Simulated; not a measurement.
The gradient vanishes at this geometry of GeI4 (charge +1, point group C2v), reached from a Cs start meant as [GeI4]+.

```xyz
5

I     -0.9871     2.2799    -0.7977
Ge    -0.2651     0.0442    -0.1116
I     -1.8397    -1.8086    -0.3917
I      0.9569     0.0146     2.1584
I      2.1350    -0.5301    -0.8574
```
Charge +1, spin multiplicity 2.

Q: A frequency calculation with PBE0/def2-TZVP with def2 ECPs, unrestricted as run follows. What does it show?

A: Minimum. Harmonic wavenumbers (cm⁻¹): 46, 59, 69, 76, 94, 166 (the lowest ones). No other multiplicity that converged ends lower. At this point <S²> = 0.76. Spin–orbit coupling is left out, which matters for heavy atoms.
